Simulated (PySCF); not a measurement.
NMR data simulated for an unnamed compound:

¹H NMR (400 MHz, computed): δ 7.41 (s, 1H), 4.94 (t, 2H), 3.84 (s, 3H), 3.46 (s, 3H), 1.42 (t, 2H).

¹³C{¹H} NMR (computed): δ 209.0 (C), 160.7 (CH), 54.3 (CH3), 45.8 (CH3), 32.3 (C), 13.2 (CH2).

[PySCF 2.14.0 with density-fitted response routines: GIAO PBE0/pcSseg-1 shieldings; GFN2-xTB structure; no solvent model; no relativistic terms; single conformer; averaged over atoms made equivalent by symmetry, fast rotation or ring inversion]

δ = σ(ref) − σ, references computed at the same level: TMS for ¹H (31.72 ppm), ¹³C (186.93 ppm).

Task: Which of these does the molecule contain: a Si–H bond, a non-aromatic C=C double bond, a (CH3)2CH unit, a vinyl group CH=CH2, an N-methyl group, a heteroaromatic ring?

Result: 
- A Si–H bond: yes (δH 4.94 (t)).
- A non-aromatic C=C double bond: yes.
- A (CH3)2CH unit: no.
- A vinyl group CH=CH2: no.
- An N-methyl group: yes (δC 45.8; δH 3.46 (s)).
- A heteroaromatic ring: no.

The data belong to `C/N=C\C(=C=O)C[SiH2]OC`, C6H11NO2Si; they needn't prove each group on their own.

Carbon signals by region: 2 in the far downfield region (above 160 ppm), 1 at 50–100 ppm, 3 below 50 ppm. Above 160 ppm: 209.0, central carbon of a ketene, 160.7, C=N carbon.

Shifts are as computed. Against solution values, carbons near 30 ppm lie about +3 ppm off and those near 130 ppm about +5 ppm. Of 1309 compounds with measured shifts, 239 miss one by over three times the rms of a fit or turn the order of signals round; such compounds aren't used in these exercises. Multiplicities follow the n + 1 count of equivalent neighbours, as no J values were calculated; m marks all less simple cases, F and P coupling included.

The PBE0/pcSseg-1 NMR shielding run behind this (21 atoms in its input) took 2 min of wall time on one thread of Arm Neoverse N1, with a peak memory of 1.1 GiB. The host was shared, so the time is rough.
